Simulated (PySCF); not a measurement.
**C5H3PS: core ionisation energies**

Compound: C5H3PS.
Structure used (GFN2-xTB), in Å, numbered top down from 1:
```
atom  x, y, z in Å
C1     3.1620   -0.1412    0.1354
C2     1.9640   -0.0527    0.0589
C3     0.5737    0.0416   -0.0233
P4    -0.2645    1.2887   -0.8738
C5    -1.8452    0.6288   -0.4497
C6    -1.8829   -0.4931    0.3052
S7    -0.3823   -1.1702    0.7798
H8     4.2071   -0.2060    0.1934
H9    -2.7510    1.1097   -0.7843
H10   -2.7720   -1.0009    0.6358
```

The calculation used PySCF 2.14.0, delta-SCF UKS SCAN, pcX-2 on the ionised atom, pcseg-1 elsewhere, spin-free X2C. Each binding energy is the total energy of the core-ionised species, with the hole localised on one atom, minus that of the ground state; both are solved self-consistently, so orbital relaxation is included.

**Question.** Give the core binding energies atom by atom.

**Answer.** 
| atom(s) | bonded to | level | binding energy (eV) | 2p1/2 (eV) | above the level's lowest (eV) | count |
| --- | --- | --- | --- | --- | --- | --- |
| C1 | C (triple bond) and H | C 1s | 289.88 | – | 0.00 | 1 |
| C2 | C (triple bond) and C | C 1s | 290.76 | – | +0.88 | 1 |
| C3 | S (aromatic in the SMILES), C and P (aromatic in the SMILES) | C 1s | 291.33 | – | +1.45 | 1 |
| P4 | 2 C (aromatic in the SMILES) | P 2p3/2 | 135.99 | 136.89 | 0.00 | 1 |
| P4 | 2 C (aromatic in the SMILES) | P 1s | 2149.52 | – | 0.00 | 1 |
| C5 | C (aromatic in the SMILES), H and P (aromatic in the SMILES) | C 1s | 290.30 | – | +0.42 | 1 |
| C6 | S (aromatic in the SMILES), C (aromatic in the SMILES) and H | C 1s | 290.96 | – | +1.08 | 1 |
| S7 | 2 C (aromatic in the SMILES) | S 1s | 2478.13 | – | 0.00 | 1 |

The listed C 1s values span 1.45 eV, from C1 (bonded to C (triple bond) and H) to C3 (bonded to S (aromatic in the SMILES), C and P (aromatic in the SMILES)). The widest gap between neighbouring values is 0.46 eV, between 290.30 and 290.76 eV. Summing the Pauling electronegativity differences to the bonded atoms, each weighted by its formal bond order, gives -0.35 for the lowest site and -0.49 for the highest; the largest sum, 0.00, belongs to C2, 0.57 eV below the top. The smallest sum, -0.89, belongs to C5, 0.42 eV above the lowest.

**Question.** Which photon energy gives electrons from P 1s of P4 a kinetic energy of 200 eV, and what is their de Broglie wavelength?

**Answer.** hν = 2149.52 + 200 = 2349.52 eV, recoil neglected; λ = 12.264 Å/√(E/eV) = 0.87 Å.

**Question.** Give the binding energy of P 1s of P4 in hartree and in kJ/mol.

**Answer.** 2149.52 eV = 78.9934 Eh = 207397 kJ/mol.

Not every level is listed. The unrestricted hole states depart most from a pure doublet (⟨S²⟩ = 0.75; over 0.85 named) for C 1s of C2 (0.88), which makes this value less certain. For 2p shells one spin-free hole was relaxed; a mean-field spin–orbit operator and the ground-state splitting of the three 2p orbitals were then diagonalised within the shell. The shell's mean is (2 × 2p3/2 + 2p1/2)/3, and the degeneracies 2j + 1 give areas of 2:1. 2p1/2 minus 2p3/2 (ligand field included): P 0.89 eV. Geometry: GFN2-xTB; no solvent, vibrations or thermal averaging.

Run time: the PySCF run behind this (10 atoms in its input) needed 2.1 min on one thread of Intel Xeon Platinum 8259CL, with a peak memory of 0.7 GiB. The host was shared with other jobs.
